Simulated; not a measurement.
Reactions of `F[B]([AlH2])[SiH3]`.

Computed with an electronic-structure code on PBE0-D4/def2-TZVP structures; ΔE is electronic, products minus reactants. CBS: MP2 limit from def2 TZ/QZ plus the TZ coupled-cluster correction, frozen cores. This one scheme is used for every species. Each species was taken in one conformer, which may not be the lowest.

Question: Order these by ΔE at CCSD(T)/CBS, lowest first. (An estimate is asked.)
A. `F[B]([AlH2])[SiH3]` + `C=N` → `C=NB(F)[SiH3]` + `[AlH3]`
B. `F[B]([AlH2])[SiH3]` + `C[SiH2][SiH2][SiH2]F` → `C[SiH2][B]([AlH2])[SiH3]` + `F[SiH2][SiH2]F`
C. `F[B]([AlH2])[SiH3]` + `CNCS` → `CNCS[SiH3]` + `F[BH][AlH2]`
D. `F[B]([AlH2])[SiH3]` + `F[SiH](F)F` → `F[SiH](F)[AlH2]` + `FB(F)[SiH3]`
E. `F[B]([AlH2])[SiH3]` + `C=CF` → `FB(F)[SiH3]` + `C=[CH][AlH2]`
F. `F[B]([AlH2])[SiH3]` + SiH₄ → `[AlH2][B]([SiH3])[SiH3]` + H–F
G. `F[B]([AlH2])[SiH3]` + `C[Si](O)(F)F` → `C[Si](F)(F)[O][AlH2]` + `FB[SiH3]`
H. `F[B]([AlH2])[SiH3]` + `OC[SiH](F)F` → `F[SiH](F)C[O][AlH2]` + `FB[SiH3]`

Answer: E (-68.6 kcal/mol), G (-49.6 kcal/mol), H (-43.8 kcal/mol), A (-32.5 kcal/mol), C (-21.6 kcal/mol), D (-6.2 kcal/mol), B (-0.1 kcal/mol), F (+24.5 kcal/mol).

Largest T1 diagnostic: 0.015, for `C=NB(F)[SiH3]`.

Wall times of runs on species here: PBE0-D4/def2-TZVP vibrational analysis (14 runs), 1.2 s to 3.3 min each. They ran on 2 to 4 threads of various AMD EPYC, Arm Neoverse and Intel Xeon processors (where recorded). Some shared hosts; development build.
